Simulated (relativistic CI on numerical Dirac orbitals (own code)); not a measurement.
Radial Dirac CI calculation of Lr II.

Command:

```sh
python run_levels.py task.json out
```

Input:

```
atom Lr  Z=103  charge=1  electrons=102
nucleus A=266  rms_radius_fm=5.9465
hamiltonian dirac-coulomb  breit=on  qed=on  c_scale=1
orbitals kli  potential=per-configuration
slater_scale 1
correlation none
mixing on
grid step=0.0125 r_max=485.4
scf mixing=0.4 start=green max_iterations=150 tolerance=2e-08 node_fill=0.05
configurations
  [Rn] 5f14 7s2
  [Rn] 5f14 6d 7s
  [Rn] 5f14 6d2
end
```

Output:

```
SCF 1: [Rn] 5f14 7s2
 iter      energy (Ha)   residual   last orbital (Ha)
    1    -37660.722739   2.71e+00     -0.88955
    2    -37702.669311   1.13e+00     -0.55402
    3    -37705.849524   5.06e-01     -0.50460
    4    -37706.674766   1.31e-01     -0.49245
    5    -37706.692835   2.99e-02     -0.48713
    6    -37706.689622   2.57e-02     -0.48584
    7    -37706.697261   3.47e-03     -0.48793
    8    -37706.697266   3.11e-03     -0.48784
    9    -37706.696708   2.81e-04     -0.48760
   10    -37706.696649   8.55e-06     -0.48758
   11    -37706.696651   3.65e-06     -0.48758
   12    -37706.696650   1.56e-06     -0.48758
   13    -37706.696650   9.69e-08     -0.48758
   14    -37706.696650   3.15e-09     -0.48758
SCF 2: [Rn] 5f14 6d 7s
 iter      energy (Ha)   residual   last orbital (Ha)
    1    -37659.686508   2.72e+00     -0.88955
    2    -37702.593563   1.12e+00     -0.54247
    3    -37705.710282   5.19e-01     -0.52551
    4    -37706.575042   1.08e-01     -0.53134
    5    -37706.582916   2.58e-02     -0.52557
    6    -37706.593103   5.63e-03     -0.52633
    7    -37706.594024   2.55e-03     -0.52692
    8    -37706.595013   1.85e-03     -0.52733
    9    -37706.594656   3.55e-05     -0.52724
   10    -37706.594664   6.08e-06     -0.52725
   11    -37706.594665   3.19e-06     -0.52725
   12    -37706.594665   4.31e-08     -0.52725
   13    -37706.594665   4.97e-09     -0.52725
SCF 3: [Rn] 5f14 6d2
 iter      energy (Ha)   residual   last orbital (Ha)
    1    -37658.572499   2.72e+00     -1.15115
    2    -37702.466624   1.12e+00     -0.44038
    3    -37705.583223   5.18e-01     -0.37263
    4    -37706.445527   1.15e-01     -0.35882
    5    -37706.458900   2.80e-02     -0.35030
    6    -37706.459016   2.72e-02     -0.35088
    7    -37706.466542   3.70e-03     -0.35431
    8    -37706.466358   2.55e-03     -0.35426
    9    -37706.465990   2.74e-04     -0.35391
   10    -37706.465945   1.37e-05     -0.35387
   11    -37706.465942   4.89e-06     -0.35387
   12    -37706.465941   4.73e-07     -0.35387
   13    -37706.465941   6.85e-09     -0.35387
orbital energies (Ha): 5d3/2 -6.4996  5d5/2 -5.8747  5f5/2 -0.8412  5f7/2 -0.7453  6s -2.9370  6p1/2 -1.9807  6p3/2 -1.2969  7s -0.4876
configuration averages (Ha): Dirac-Coulomb, Breit, QED
  7s2                         -37706.696650   57.320532   41.202614
  7s 6d                       -37706.594665   57.319920   41.201613
  6d2                         -37706.465941   57.319292   41.200604
levels: no., configuration, term, J, E (cm-1), weight
   1 7s2                    1S   0                0.0  0.97
   2 7s 6d                  3D   1            19588.6  1.00
   3 7s 6d                  3D   2            20512.5  0.96
   4 7s 6d                  3D   3            22648.3  1.00
   5 7s 6d                  1D   2            28768.2  0.83
   6 6d2                    3F   2            45351.1  0.98
   7 6d2                    3F   3            47062.0  1.00
   8 6d2                    3F   4            49238.0  0.98
   9 6d2                    3P   0            53586.9  0.99
  10 6d2                    3P   1            54058.3  1.00
  11 6d2                    3P   2            54517.9  0.84
  12 6d2                    1G   4            56948.1  0.98
  13 6d2                    1D   2            58405.3  0.72
  14 6d2                    1S   0            73005.5  0.96
lowest total energy -37608.183301 Ha
end: converged
```

Against the reference input this run has: end of the grid at 485.4 bohr. The reference run ends at -37608.183301 Ha with Breit and QED terms. The change (end of the grid at 485.4 bohr) leaves the energy and the levels as they were.

With so few configurations and no correlation, terms lie too far apart (by 10 to 50 % or more near neutrality), their order can be wrong, and levels of other configurations are missing.
